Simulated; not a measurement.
Program: an electronic-structure code.

Input file:

```yaml
crystal:
  periodic: [false, false, false]
  atoms:
    - { symbol: C, position_ang: [-2.369684, 0.177004, -1.207518] }
    - { symbol: Al, position_ang: [-0.84143, -0.959711, -0.944067] }
    - { symbol: Si, position_ang: [0.678255, -0.509661, 0.740318] }
    - { symbol: C, position_ang: [1.419795, 1.238357, 0.620849] }
    - { symbol: S, position_ang: [2.26439, -1.95727, 0.783612] }
    - { symbol: H, position_ang: [-2.375898, 0.607167, -2.225155] }
    - { symbol: H, position_ang: [-3.31086, -0.39411, -1.112858] }
    - { symbol: H, position_ang: [-2.431312, 1.020201, -0.499885] }
    - { symbol: H, position_ang: [-0.665743, -2.152762, -1.861854] }
    - { symbol: H, position_ang: [0.029539, -0.527068, 2.056698] }
    - { symbol: H, position_ang: [1.986372, 1.387292, -0.314247] }
    - { symbol: H, position_ang: [0.625102, 2.004457, 0.651924] }
    - { symbol: H, position_ang: [2.10777, 1.445801, 1.458591] }
    - { symbol: H, position_ang: [2.870806, -1.408898, 1.882493] }
basis:
  gaussian: { orbitals: STO-3G }
hamiltonian:
  xc: pbe
md:
  timestep: -0.5
  n_steps: 25
  ensemble: nvt_langevin
  temperature: 1000.0
  initial_velocities: maxwell_boltzmann
  seed: 705894
  friction: 0.05
scf:
  lower_state_search: "off"
```

Run as:

```bash
$ dft run input.yaml --threads 1 --pin off --max-ram 2048MiB --backend cpu --events-out ev --progress --plain --runs-dir out
```

Problem. What does the program answer?

Solution. The program refused the input.

```
Error: invalid value for `md.timestep`: must be finite and > 0; got -0.5 fs
```

Time and hardware: the PBE/STO-3G dynamics run behind this (14 atoms in its input) lasted 0.03 s of wall time on one thread of Arm Neoverse V1. The host was shared, so the time is rough. The program was a development build.
